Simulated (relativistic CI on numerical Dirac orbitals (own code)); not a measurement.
Calculated levels, Pa82+

Method of calculation: Dirac-Coulomb-Breit CI, KLI orbitals optimised for each configuration, QED by a radiative potential, unscaled Slater integrals (own radial code, finite nucleus).

Configuration list (outside the closed core 1s2): 2s²2p⁵, 2s2p⁶, 2s²2p⁴3s, 2s²2p⁴3p, 2p⁶3s, 2s²2p⁴3d, 2p⁶3p, 2p⁶3d, 2s2p⁵3s, 2s2p⁵3p, 2s2p⁵3d, 2s²2p⁴4s, 2s²2p⁴4p, 2s²2p⁴4d, 2s²2p⁴4f, 2s²2p³3s², 2s²2p³3s3p, 2s²2p⁴5s, 2s²2p³3s3d, 2s²2p⁴5p, 2s²2p³3p², 2s²2p⁴5d, 2s²2p⁴5f, 2s²2p⁴5g, 2s2p⁵4s, 2s²2p³3p3d, 2s2p⁵4p, 2s2p⁴3s², 2s2p⁵4d, 2s²2p³3d², 2s2p⁵4f, 2s2p⁴3s3p, 2s2p⁴3s3d, 2s2p⁴3p², 2s2p⁴3p3d, 2s2p⁵5s. Levels of other configurations are missing.

The lowest level is 2s²2p⁵ ²P°3/2, with 100 % of that term; Hund's rules for 2s²2p⁵ give ²P° with J = 3/2, in agreement.

| No. | Configuration | Term | J | E (eV) | % | Next component (%) | Lifetime (s) |
| --- | --- | --- | --- | --- | --- | --- | --- |
| 1 | 2s²2p⁵ | ²P° | 3/2 | 0.0 | 100 |  |  |
| 2 | 2s²2p⁵ | ²P° | 1/2 | 3710.5 | 100 |  | 2.25e-12 |
| 3 | 2s2p⁶ | ²S | 1/2 | 4385.1 | 100 |  | 5.81e-15 |
| 4 | 2p⁴(3P)3s | ⁴P | 5/2 | 12775.5 | 67 | 33 ²D | 8.79e-15 |
| 5 | 2p⁴(3P)3s | ²P | 3/2 | 12790.5 | 56 | 33 ²D | 1.47e-15 |
| 6 | 2p⁴(1S)3s | ²S | 1/2 | 12865.6 | 66 | 23 ⁴P | 2.94e-15 |
| 7 | 2p⁴(3P)3p | ⁴P° | 3/2 | 12969.5 | 30 | 26 ²P° | 4.40e-13 |
| 8 | 2p⁴(3P)3p | ²D° | 5/2 | 12969.9 | 37 | 26 ⁴D° | 1.63e-13 |
| 9 | 2p⁴(1S)3p | ²P° | 1/2 | 13053.7 | 74 | 19 ⁴D° | 2.08e-13 |
| 10 | 2p⁴(3P)3p | ⁴D° | 7/2 | 14024.4 | 67 | 33 ²F° | 6.81e-14 |
| 11 | 2p⁴(3P)3p | ²D° | 5/2 | 14025.1 | 51 | 39 ⁴P° | 6.87e-14 |
| 12 | 2p⁴(1D)3p | ²P° | 1/2 | 14026.3 | 51 | 37 ²S° | 6.97e-14 |
| 13 | 2p⁴(3P)3p | ²P° | 3/2 | 14091.9 | 49 | 28 ²D° | 4.84e-14 |
| 14 | 2p⁴(1S)3p | ²P° | 3/2 | 14128.0 | 71 | 12 ⁴D° | 7.01e-14 |
| 15 | 2p⁴(3P)3d | ²F | 7/2 | 14215.5 | 38 | 29 ²G | 1.11e-13 |
| 16 | 2p⁴(3P)3d | ⁴D | 3/2 | 14215.9 | 31 | 31 ²D | 1.23e-14 |
| 17 | 2p⁴(3P)3d | ⁴D | 5/2 | 14217.4 | 32 | 28 ²F | 3.24e-15 |
| 18 | 2p⁴(3P)3d | ⁴P | 1/2 | 14222.8 | 53 | 25 ²P | 1.02e-15 |
| 19 | 2p⁴(1S)3d | ²D | 3/2 | 14302.5 | 70 | 17 ⁴F | 8.49e-15 |
| 20 | 2p⁴(3P)3d | ⁴F | 9/2 | 14445.9 | 67 | 33 ²G | 2.26e-12 |
| 21 | 2p⁴(1D)3d | ²F | 7/2 | 14446.0 | 50 | 40 ⁴D | 9.16e-13 |
| 22 | 2p⁴(3P)3d | ²P | 1/2 | 14465.2 | 64 | 21 ²S | 5.61e-16 |
| 23 | 2p⁴(3P)3d | ²D | 5/2 | 14495.9 | 53 | 20 ⁴P | 2.44e-16 |
| 24 | 2p⁴(3P)3d | ²P | 3/2 | 14496.8 | 47 | 32 ²D | 2.11e-16 |
| 25 | 2p⁴(1S)3d | ²D | 5/2 | 14548.5 | 70 | 10 ⁴D | 4.25e-16 |
| 26 | 2p⁴(3P)3s | ⁴P | 3/2 | 16508.6 | 88 | 10 ²P | 1.71e-14 |
| 27 | 2p⁴(3P)3s | ²P | 1/2 | 16521.6 | 67 | 33 ⁴P | 1.70e-15 |
| 28 | 2p⁴(1D)3s | ²D | 5/2 | 16527.2 | 67 | 33 ⁴P | 8.41e-15 |
| 29 | 2p⁴(1D)3s | ²D | 3/2 | 16536.9 | 65 | 34 ²P | 1.94e-15 |
| 30 | 2p⁴(3P)3p | ⁴P° | 1/2 | 16693.1 | 51 | 27 ⁴D° | 1.03e-12 |

Energies count from the lowest computed level; ° marks odd parity; lifetimes are radiative, by E1, M1, E2, M2 decay to levels of this space only. Percentages are summed over parent terms; the parents shown are those of the largest component, closed shells are left out there.

The mean weight of the leading LS term, summed over parents, in these 30 levels is 61 %, and that of the leading jj configuration (from the same eigenvectors) 100 %, so jj coupling describes them better and the LS labels are nominal.

At this charge energies of transitions that change n are usually good to better than 1 %, and those within a shell (Δn = 0) to a few per cent.

LS names give the leading component of a level, which can be under half, so a name can repeat, a term be missing and a line seem to break the LS rules.

Timing: the run behind this took 4 s of wall time on one thread (processor not recorded).
